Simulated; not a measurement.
Program: an electronic-structure code. Geometries: PBE0-D4/def2-TZVP. ΔE: electronic, gas phase. CBS: MP2 limit from def2 TZ/QZ plus the TZ coupled-cluster correction, frozen cores. This one scheme is used for every species. Functionals use def2-TZVPP. B3LYP here is the variant with VWN-RPA as its local correlation; programs differ in this. One conformer a species, not always the lowest.

Reaction (ligand exchange at the Si–O bond): `CO[Si](C)(O)Cl` + H–F → `C[Si](O)(F)Cl` + CH₃OH

`CO[Si](C)(O)Cl`:

Cartesian coordinates in Å:
```
C 0.968 -1.018 1.485
O 1.066 -0.518 0.170
Si -0.169 -0.050 -0.782
C -0.994 1.507 -0.244
O 0.411 0.173 -2.285
Cl -1.559 -1.583 -0.770
H 0.289 -1.874 1.534
H 0.614 -0.247 2.178
H 1.962 -1.337 1.800
H -1.817 1.756 -0.916
H -1.398 1.403 0.766
H -0.278 2.332 -0.250
H 0.905 -0.544 -2.685
```

H–F:

Cartesian coordinates in Å:
```
F 0.389 0.199 0.144
H -0.389 -0.199 -0.144
```

`C[Si](O)(F)Cl`:

Z-matrix (Å, degrees):
```
C
Si 1 1.834
H 1 1.092 2 110.0
H 1 1.091 2 110.4 3 -119.8
H 1 1.091 2 110.5 3 120.0
O 2 1.623 1 109.4 3 58.1
F 2 1.591 1 110.3 3 -62.8
Cl 2 2.049 1 112.0 3 -179.6
H 6 0.958 2 119.2 1 170.2
```

CH₃OH:

Z-matrix (Å, degrees):
```
C
O 1 1.409
H 1 1.097 2 112.4
H 1 1.090 2 107.0 3 -118.5
H 1 1.097 2 112.4 3 123.0
H 2 0.959 1 108.5 3 -61.6
```

| species | B3LYP-D4 energy (Eh) |
| --- | --- |
| `CO[Si](C)(O)Cl` | -980.91606 |
| H–F | -100.49283 |
| `C[Si](O)(F)Cl` | -965.64287 |
| CH₃OH | -115.78095 |

**Question.** Work out ΔE.

**Answer.** ΔE = (-965.64287) + (-115.78095) − (-980.91606) − (-100.49283) = -0.01493 Eh = -39.2 kJ/mol. CCSD(T)/CBS gives -36.7 kJ/mol.

Largest T1 diagnostic among the species: 0.010.

The D4 term adds +10.9 kJ/mol with B3LYP and +6.3 kJ/mol with PBE0; it sums over pairs of atoms, weighted by their polarisabilities, and B3LYP, whose exchange is more repulsive, gets the larger term. In def2-TZVPP, CCSD(T) changes the Hartree–Fock value by +14.1 kJ/mol (the triples alone add +2.4 kJ/mol) and MP2 changes it by +17.4 kJ/mol.

Wall times of runs on species here (2 to 13 atoms): PBE0-D4/def2-TZVPP single point (4 runs), 0.15 to 3.6 s each on 2 to 4 threads, plus one NVIDIA H100 GPU for one of the runs; B3LYP-D4/def2-TZVPP single point (4 runs), 0.25 to 4.5 s each on 2 to 4 threads, plus one NVIDIA H100 GPU for one of the runs; PBE0-D4/def2-TZVP relaxation (4 runs), 0.76 to 44 s each on 2 to 4 threads, plus one NVIDIA H100 GPU for one of the runs; PBE0-D4/def2-TZVP vibrational analysis (3 runs), 1.2 s to 1.8 min each on 2 to 4 threads. The processor was AMD EPYC 7R13 (where recorded). Some hosts and some GPUs were shared with other jobs. The program was a development build.
